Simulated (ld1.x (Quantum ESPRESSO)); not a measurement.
## Building the PAW potential for Hg (LDA (PZ), scalar-relativistic).

- Element: mercury (Hg)
- Generator: ld1.x (Quantum ESPRESSO) 7.5
- Type: PAW
- Functional: LDA (PZ)
- Relativity: scalar-relativistic
- Frozen core: [Xe]
- Valence charge: 26
- Reference configuration: 4f14 5d10 6s1.75 6p0.25
- Partial waves: 6s (bound): rcut 1.60, rcutus 2.20 bohr; 6s channel at 0.25 Ry: rcut 1.60, rcutus 2.20 bohr; 6p (bound): rcut 0.95, rcutus 1.30 bohr; 6p channel at 1.3 Ry: rcut 0.95, rcutus 1.30 bohr; 5d (bound): rcut 1.35, rcutus 1.80 bohr; 5d channel at 0.7 Ry: rcut 1.35, rcutus 1.80 bohr; 4f (bound): rcut 0.90, rcutus 0.95 bohr; 4f channel at -6.55 Ry: rcut 0.90, rcutus 0.95 bohr
- Local potential: all-electron potential smoothed inside 0.75 bohr (lloc = -1)
- Core correction: Bessel-smoothed model core inside 0.60 bohr
- Augmentation charge: PSQ, radius 0.70 bohr

All-electron outer shells of the reference configuration (LDA (PZ), scalar-relativistic, ld1.x):

```csv
shell,level (eV),outermost node (bohr),outermost maximum (bohr)
5s,-119.16,0.47,0.82
4f,-96.93,–,0.37
5p,-67.36,0.51,0.92
5d,-10.64,0.55,1.17
6s,-7.57,1.08,2.18
6p,-1.53,1.27,3.22
```

**Question.** Does the generator finish with these settings?

**Answer.** No. ld1.x (Quantum ESPRESSO) 7.5 stopped with "compute_chi: chi too large beyond r_c": the function χ = (ε − T − V_loc)φ does not vanish beyond the cutoff radius.

Cost: the run behind this lasted 0.12 s of wall time on one thread (processor not recorded).
